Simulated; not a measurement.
Relaxation path of Hf3O (start arrangement: planar ring, atoms in the order Hf-Hf-Hf-O). Method: PBE0-D3(BJ)/def2-TZVP with def2 ECPs, restricted as run.

```xyz
4

Hf     2.1502     0.0000     0.0000
Hf     0.0000     2.1502     0.0000
Hf    -2.1502     0.0000     0.0000
O      0.0000    -2.1502     0.0000
```
Charge 0, spin multiplicity 1.

Energy above the end point at the optimiser's evaluations (trial steps that it rejected included):

```
evaluation | kcal/mol
        1 | ############################## 228.26
        2 | ###################### 165.40
        3 | ############# 98.17
        4 | #### 34.07
        5 | # 3.82
        6 |  1.68
        7 |  0.15
        8 |  0.01
        9 |  0.00
       10 |  0.00
```

Distances along the way (Å):

```csv
evaluation,Hf1–Hf3,Hf1–O4,Hf3–O4
1,4.30,3.04,3.04
2,3.95,2.75,2.75
4,3.20,2.19,2.19
6,2.74,1.92,1.92
8,2.85,1.91,1.91
10,2.85,1.91,1.91
```

Outcome: the atoms rearrange to a network that is planar, 5 bonds (1 Hf with 2 neighbours, 2 Hf with 3 neighbours, 1 O with 2 neighbours); first-order saddle, 50i cm⁻¹ (C2v). Spin–orbit coupling is left out, which matters for heavy atoms. The multiplicity was held at 1; other spin states were not compared, and one may lie lower. The symmetry of the start probably held the run here. Following the imaginary mode down leads 0.90 kcal/mol lower, to a minimum (three-dimensional, 5 bonds (1 Hf with 2 neighbours, 2 Hf with 3 neighbours, 1 O with 2 neighbours); Cs).
